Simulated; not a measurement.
The gradient vanishes at this geometry of boron oxyfluoride.

```xyz
3

F     -1.2680     0.0664     0.0194
B      0.0252    -0.0013    -0.0004
O      1.2428    -0.0651    -0.0190
```
Charge 0, spin multiplicity 1.

Minimum or saddle, according to PBE/def2-TZVP, restricted?

Minimum. Modes (cm⁻¹): 491, 491, 991, 2067.
